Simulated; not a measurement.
Reactions of BH7O2Si2 (`BO[SiH2][SiH2]O`).

Gas-phase electronic energies from the program, PBE0-D4/def2-TZVP geometries. CCSD(T)/CBS adds triple-zeta CCSD(T) − MP2 to the extrapolated MP2 energy (def2 sets, frozen cores). This one scheme is used for every species, atoms too. For atomizations the MP2-based limit and the directly extrapolated one differ by several kJ/mol either way, and by 10 to 25 for some Ge, Se and Sn compounds, so smaller differences from it don't rank the levels. DFT in def2-TZVPP. No spin–orbit coupling; open shells (•) take unrestricted orbitals. Spin–orbit coupling would lower the free atoms: a little for B, O, Si. For Br outer-core shells are correlated without core-valence functions, so the limit isn't a true one: a few kJ/mol of doubt a bond, and 10 to 20 or more in all where bonds break to atoms. Scalar relativity is left out up to krypton. Each species was taken in one conformer, which may not be the lowest.

| reaction | PBE-D4 (kcal/mol) | HF/CBS(def2) (kcal/mol) | CCSD(T)/CBS(def2) (kcal/mol) |
| --- | --- | --- | --- |
| `BO[SiH2][SiH2]O` + `[SiH3]S` → `BO[SiH2]S[SiH3]` + `O[SiH3]` | -18.0 | -20.2 | -21.0 |
| `BO[SiH2][SiH2]O` → `OB([SiH3])O[SiH3]` | -13.6 | -9.9 | -11.9 |
| `BO[SiH2][SiH2]O` → `OBO[SiH2][SiH3]` | -18.9 | -14.6 | -16.4 |
| `BO[SiH2][SiH2]O` + H₂ → `BO[SiH3]` + `O[SiH3]` | -3.5 | -15.3 | -7.7 |
| `BO[SiH2][SiH2]O` → B• + 7 H• + 2 O• + 2 Si• | 1010.3 | 761.7 | 1011.9 |
| `BO[SiH2][SiH2]O` + PH₃ → `O[SiH2][SiH2]P` + `BO` | 6.8 | 18.8 | 11.6 |
| `BO[SiH2][SiH2]O` + `N=C(O)[SiH3]` → `B/N=C(/O)[SiH3]` + `O[SiH2][SiH2]O` | 2.6 | 12.6 | 7.2 |
| `BO[SiH2][SiH2]O` + CH₃OH → `CO[SiH2][SiH2]O` + `BO` | -3.3 | 0.5 | -2.2 |
| `BO[SiH2][SiH2]O` + CH₃SH → `BO[SiH2]SC` + `O[SiH3]` | -16.5 | -18.9 | -19.3 |
| `BO[SiH2][SiH2]O` + HBr → `BO[SiH2]Br` + `O[SiH3]` | -22.7 | -30.9 | -27.4 |

Largest T1 diagnostic: 0.015, for `B/N=C(/O)[SiH3]`.

Wall-clock times of runs on species here (2 to 13 atoms): PBE-D4/def2-TZVPP single point (20 runs), 0.1 to 4.7 s each; PBE0-D4/def2-TZVPP single point (20 runs), 0.05 to 6 s each; PBE0-D4/def2-TZVP relaxation (20 runs), 0.15 s to 1.7 min each; CCSD(T)/def2-TZVPP single point (20 runs), 0.1 s to 5.4 min each; PBE0-D4/def2-TZVP vibrational analysis (16 runs), 0.15 s to 3 min each. They ran on 2 to 4 threads of various AMD EPYC, Arm Neoverse and Intel Xeon processors (where recorded). Some hosts were shared, so the times are rough. The program was a development build.
